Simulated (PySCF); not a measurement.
Isomers of C6H10O2SSi, mass 174.017 u with the commonest isotopes. Theory: PBE0/pcSseg-1 in PySCF (dipole) on a GFN2-xTB geometry, gas phase. One conformer each, none proved a minimum here; rigid rotors.

Question: Order these by rotational constant C, smallest first.
A. `[CH3:1][S:2][C@@H:3]1[CH2:4][C:5]([SiH2:6][CH:7]=[O:8])=[CH:9][O:10]1` with C1–S2–C3–C4 60°, C4–C5–Si6–C7 -56°, C5–Si6–C7–O8 0°
B. `[CH3:1][CH2:2][O:3][Si@@H:4]([OH:5])[c:6]1[cH:7][cH:8][cH:9][s:10]1` with C1–C2–O3–Si4 157°, C2–O3–Si4–O5 -176°, O3–Si4–O5–H -32°, O3–Si4–C6–C7 -128°
C. `[CH3:1][S:2][C:3]1=[CH:4][C:5](=[O:6])[C@:7]1([CH3:8])[O:9][SiH3:10]` with C1–S2–C3–C4 176°, C5–C7–O9–Si10 35°
D. `[CH3:1][S:2]/[CH:3]=[CH:4]/[C@H:5]1[O:6][CH2:7][SiH2:8][C:9]1=[O:10]` with C1–S2–C3–C4 0°, C3–C4–C5–O6 151°, C4–C5–O6–C7 75°, C5–O6–C7–Si8 38°, O6–C7–Si8–C9 -18°, C7–Si8–C9–O10 180°
E. `[CH3:1][C:2](=[O:3])/[CH:4]=[CH:5]/[Si@H:6]1[O:7][CH2:8][CH2:9][S:10]1` with C1–C2–C4–C5 175°, C4–C5–Si6–O7 -9°, C5–Si6–O7–C8 134°, Si6–O7–C8–C9 -39°, O7–C8–C9–S10 45°, C8–C9–S10–Si6 -29°
F. `[CH3:1][S:2][SiH2:3][CH2:4][C:5]1=[CH:6][O:7][C:8](=[O:9])[CH2:10]1` with C1–S2–Si3–C4 -179°, S2–Si3–C4–C5 -64°, Si3–C4–C5–C6 -93°

Answer: E (429.8 MHz), F (440.4 MHz), D (471.6 MHz), B (511.3 MHz), A (547.4 MHz), C (619.8 MHz).

Question: Order these by dipole moment, largest first.
A. `[CH3:1][CH2:2][O:3][Si@@H:4]([OH:5])[c:6]1[cH:7][cH:8][cH:9][s:10]1` with C1–C2–O3–Si4 157°, C2–O3–Si4–O5 -176°, O3–Si4–O5–H -32°, O3–Si4–C6–C7 -128°
B. `[CH3:1][S:2]/[CH:3]=[CH:4]/[C@H:5]1[O:6][CH2:7][SiH2:8][C:9]1=[O:10]` with C1–S2–C3–C4 0°, C3–C4–C5–O6 151°, C4–C5–O6–C7 75°, C5–O6–C7–Si8 38°, O6–C7–Si8–C9 -18°, C7–Si8–C9–O10 180°
C. `[CH3:1][S:2][C@@H:3]1[CH2:4][C:5]([SiH2:6][CH:7]=[O:8])=[CH:9][O:10]1` with C1–S2–C3–C4 60°, C4–C5–Si6–C7 -56°, C5–Si6–C7–O8 0°
D. `[CH3:1][C:2](=[O:3])/[CH:4]=[CH:5]/[Si@H:6]1[O:7][CH2:8][CH2:9][S:10]1` with C1–C2–C4–C5 175°, C4–C5–Si6–O7 -9°, C5–Si6–O7–C8 134°, Si6–O7–C8–C9 -39°, O7–C8–C9–S10 45°, C8–C9–S10–Si6 -29°
E. `[CH3:1][S:2][SiH2:3][CH2:4][C:5]1=[CH:6][O:7][C:8](=[O:9])[CH2:10]1` with C1–S2–Si3–C4 -179°, S2–Si3–C4–C5 -64°, Si3–C4–C5–C6 -93°
F. `[CH3:1][S:2][C:3]1=[CH:4][C:5](=[O:6])[C@:7]1([CH3:8])[O:9][SiH3:10]` with C1–S2–C3–C4 176°, C5–C7–O9–Si10 35°
G. `[CH2:1]=[C:2]1[CH2:3][C@H:4]([C:5](=[O:6])[O:7][SiH2:8][CH3:9])[S:10]1` with C3–C4–C5–O6 -6°, C4–C5–O7–Si8 175°, C5–O7–Si8–C9 -178°
H. `[O:1]=[CH:2][O:3][CH2:4][C:5](=[S:6])[C@H:7]1[CH2:8][CH2:9][SiH2:10]1` with O1–C2–O3–C4 1°, C2–O3–C4–C5 154°, O3–C4–C5–S6 -147°, C4–C5–C7–C8 179°

Answer: E (5.55 D), H (4.03 D), D (3.91 D), F (3.73 D), B (3.46 D), C (3.34 D), G (2.03 D), A (1.06 D).

Question: Order these by rotational constant A, largest first.
A. `[CH3:1][S:2][C:3]1=[CH:4][C:5](=[O:6])[C@:7]1([CH3:8])[O:9][SiH3:10]` with C1–S2–C3–C4 176°, C5–C7–O9–Si10 35°
B. `[CH2:1]=[C:2]1[CH2:3][C@H:4]([C:5](=[O:6])[O:7][SiH2:8][CH3:9])[S:10]1` with C3–C4–C5–O6 -6°, C4–C5–O7–Si8 175°, C5–O7–Si8–C9 -178°
C. `[CH3:1][S:2][C@@H:3]1[CH2:4][C:5]([SiH2:6][CH:7]=[O:8])=[CH:9][O:10]1` with C1–S2–C3–C4 60°, C4–C5–Si6–C7 -56°, C5–Si6–C7–O8 0°
D. `[CH3:1][S:2][SiH2:3][CH2:4][C:5]1=[CH:6][O:7][C:8](=[O:9])[CH2:10]1` with C1–S2–Si3–C4 -179°, S2–Si3–C4–C5 -64°, Si3–C4–C5–C6 -93°
E. `[O:1]=[CH:2][O:3][CH2:4][C:5](=[S:6])[C@H:7]1[CH2:8][CH2:9][SiH2:10]1` with O1–C2–O3–C4 1°, C2–O3–C4–C5 154°, O3–C4–C5–S6 -147°, C4–C5–C7–C8 179°
F. `[CH3:1][CH2:2][O:3][Si@@H:4]([OH:5])[c:6]1[cH:7][cH:8][cH:9][s:10]1` with C1–C2–O3–Si4 157°, C2–O3–Si4–O5 -176°, O3–Si4–O5–H -32°, O3–Si4–C6–C7 -128°
G. `[CH3:1][C:2](=[O:3])/[CH:4]=[CH:5]/[Si@H:6]1[O:7][CH2:8][CH2:9][S:10]1` with C1–C2–C4–C5 175°, C4–C5–Si6–O7 -9°, C5–Si6–O7–C8 134°, Si6–O7–C8–C9 -39°, O7–C8–C9–S10 45°, C8–C9–S10–Si6 -29°

Answer: B (2694 MHz), G (2017 MHz), D (1773 MHz), C (1565 MHz), F (1471 MHz), A (1431 MHz), E (1375 MHz).

| SMILES | point group | Ia (u·Å²) | Ib (u·Å²) | Ic (u·Å²) | κ | μa (D) | μb (D) | μc (D) |
| --- | --- | --- | --- | --- | --- | --- | --- | --- |
| CSC1=CC(=O)[C@]1(C)O[SiH3] | C1 | 353.11 | 654.25 | 815.40 | -0.62 | 2.96 | 1.99 | 1.10 |
| CC(=O)/C=C/[Si@H]1OCCS1 | C1 | 250.59 | 1105.98 | 1175.95 | -0.97 | 1.55 | 3.55 | 0.48 |
| CS[C@@H]1CC([SiH2]C=O)=CO1 | C1 | 322.86 | 738.16 | 923.18 | -0.73 | 2.96 | 1.53 | 0.22 |
| CCO[Si@@H](O)c1cccs1 | C1 | 343.53 | 739.10 | 988.33 | -0.64 | 0.60 | 0.86 | 0.17 |
| CS[SiH2]CC1=COC(=O)C1 | C1 | 285.11 | 976.58 | 1147.57 | -0.88 | 4.44 | 3.32 | 0.17 |
| C=C1C[C@H](C(=O)O[SiH2]C)S1 | C1 | 187.56 | 1078.96 | 1173.32 | -0.97 | 1.08 | 0.53 | 1.64 |
| CS/C=C/[C@H]1OC[SiH2]C1=O | C1 | 287.21 | 999.18 | 1071.68 | -0.95 | 0.52 | 3.05 | 1.55 |
| O=COCC(=S)[C@H]1CC[SiH2]1 | C1 | 367.44 | 714.50 | 986.70 | -0.55 | 1.43 | 3.48 | 1.44 |

Time and hardware: 8 timed runs behind this (PBE0/pcSseg-1 NMR shielding; inputs of 20 atoms) needed 60 s to 1.9 min of wall time each (median 76 s), on one thread of Arm Neoverse N1 or Arm Neoverse V1. The hosts were shared with other jobs, which can slow a run.
